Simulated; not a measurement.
`[NH2][Sn]([F])([Cl])[Cl]` → Cl₂ + `[NH2][Sn][F]` at 500 K and 1 bar (stannylene formation by 1,1-elimination).

Program: an electronic-structure code. Geometries: PBE0-D4/def2-TZVP. ΔE: electronic, gas phase. CCSD(T)/CBS is the MP2 limit (def2-TZVPP, def2-QZVPP) plus CCSD(T) − MP2 in def2-TZVPP, frozen cores. This one scheme is used for every species. def2 core potentials past Kr. For Sn outer-core shells are correlated without core-valence functions, which leaves a few kJ/mol of doubt a bond. One conformer a species, not always the lowest.

```
                   species  CCSD(T)/CBS energy (Eh)  H − E (kJ/mol)  S (J/(mol·K))
`[NH2][Sn]([F])([Cl])[Cl]`              -1289.42050           125.4          451.6
                       Cl₂               -919.51390            19.6          240.8
            `[NH2][Sn][F]`               -369.78999            98.5          335.3
```

H − E and S are ideal-gas, rigid-rotor, harmonic terms from PBE0-D4/def2-TZVP, for one conformer and one mirror image of each species. 1 Eh = 2625.50 kJ/mol, R = 8.31446 J/(mol·K).

By hand: ΔE, ΔH, ΔS and ΔG.

ΔE = (-919.51390) + (-369.78999) − (-1289.42050) = 0.11661 Eh = 306.2 kJ/mol. Δ(H − E) = 19.6 + 98.5 − 125.4 = -7.3, so ΔH = 298.9 kJ/mol. ΔS = 240.8 + 335.3 − 451.6 = 124.5 J/(mol·K). ΔG = 298.9 − 500 × (124.5)/1000 = 236.6 kJ/mol.

By hand: the equilibrium constant, and the temperature at which ΔG would vanish if ΔH and ΔS stayed fixed.

log₁₀ K = −ΔG/(RT ln 10) = -24.7. ΔG = 0 at ΔH/ΔS = 2401 K.

The number of gas molecules changes by +1, which sets the sign of ΔS. A doubt of 5 kJ/mol in ΔE shifts log₁₀ K by 0.5 here. Other conformers and mirror images would add mixing entropy, several J/(mol·K) or more a flexible species. Modes under 60 cm⁻¹, often nearly free rotors, make the harmonic entropy too high. These are equilibria of isolated gas molecules and say nothing of rates. Largest T1 diagnostic: 0.017 (customary marks: 0.02 for closed shells, 0.045 for open ones).

Wall times of runs on species here (2 to 7 atoms): PBE0-D4/def2-TZVPP single point (3 runs), 0.6 to 3.5 s each on 2 to 4 threads; CCSD(T)/def2-QZVPP single point, 5.5 s on 2 threads; MP2/def2-QZVPP single point (2 runs), 3.8 to 17 s each on 2 to 4 threads; CCSD(T)/def2-TZVPP single point (3 runs), 1.7 s to 3.5 min each on 2 to 4 threads; PBE0-D4/def2-TZVP relaxation (3 runs), 3 s to 2.3 min each on 2 to 4 threads; PBE0-D4/def2-TZVP vibrational analysis (3 runs), 4.2 s to 2.1 min each on 2 to 4 threads. They ran on AMD EPYC 7R13 or Arm Neoverse V1 (where recorded). Some hosts were shared with other jobs. The program was a development build.
